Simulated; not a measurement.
C4H8O2, singlet, at a GFN2-xTB geometry; PBE/pcseg-1.

The program was given this input:
Input:
```yaml
crystal:
  periodic: [false, false, false]
  atoms:
    - {symbol: C, position_ang: [1.93816064, 0.71956096, 0.11264580]}
    - {symbol: C, position_ang: [0.97135444, -0.38422846, -0.26151502]}
    - {symbol: O, position_ang: [-0.09886548, 0.01947508, -1.10103217]}
    - {symbol: C, position_ang: [-0.98133548, -0.43468469, -0.08706871]}
    - {symbol: C, position_ang: [-1.92183605, 0.61982117, 0.45748404]}
    - {symbol: O, position_ang: [0.08957168, -0.78200250, 0.77644995]}
    - {symbol: H, position_ang: [1.39305203, 1.56307839, 0.52744550]}
    - {symbol: H, position_ang: [2.47460438, 1.03875877, -0.77605367]}
    - {symbol: H, position_ang: [2.63809970, 0.34336608, 0.85292183]}
    - {symbol: H, position_ang: [1.50817050, -1.24989477, -0.68493755]}
    - {symbol: H, position_ang: [-1.53959816, -1.32864712, -0.41266084]}
    - {symbol: H, position_ang: [-2.45936420, 0.21165095, 1.30831096]}
    - {symbol: H, position_ang: [-1.35581567, 1.49204945, 0.77301947]}
    - {symbol: H, position_ang: [-2.62285951, 0.90704364, -0.32066455]}
basis:
  gaussian:
    orbitals: pcseg-1.json
hamiltonian:
  xc: pbe
```
The basis file holds pcseg-1 in the JSON format of the Basis Set Exchange.

What the program printed (banner, timings and long lists left out):

```
Functional definition: PBE
1388 factors; their error is unknown
mean field evaluation 1: about -8347.0287 eV, gradient 7.5e1 eV
mean field evaluation 2: about -8333.5559 eV, gradient 1.0e2 eV
mean field evaluation 4: about -8360.0205 eV, gradient 7.9e0 eV
mean field evaluation 8: about -8360.1394 eV, gradient 1.3e-1 eV
mean field evaluation 16: about -8360.0396 eV, gradient 7.7e-5 eV
mean field -8360.03958751 eV, -307.2257882027 hartree, gradient 1.2e-5 eV, S^2 0.000000; 0 other end points of the search recorded, 0 dependent functions left out
reference -8360.03962615 eV, -307.2257896225 hartree; 24, 24 occupied and 100, 100 virtual orbitals, 1388 factors
Total energy: -8360.03962615 eV, -307.2257896225 hartree
```
